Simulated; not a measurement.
Results of a calculation; reference values are marked as such.
Question: Spin polarisation of the 5d1 shell in Hf+. Start: [Xe] 4f14 5d(up 0.5, down 0.5) 6s2; electrons of 5d are moved from spin down to spin up, other shells keep equal spins. Code: a radial shooting solver on a logarithmic mesh with Libxc functionals. Model: scalar-relativistic Kohn-Sham, PBEsol, spin-polarised, spherical densities, finite nucleus; Fermi nuclear charge, rms radius of each element as measured or else 0.836 A^(1/3) + 0.57 fm. Estimate the energy gained and the exchange splitting at a moment of 1 Bohr magnetons.

Answer: At moment 1 the spin-polarisation energy is -0.167 eV and the 5d exchange splitting 0.667 eV, that is 0.667 eV per Bohr magneton; E = -I m^2/4 would give I = 0.666 eV.

Time and hardware: of two timed runs behind this, the shorter needed 0.29 s of wall time and the longer 0.3 s, on one thread (processor not recorded).
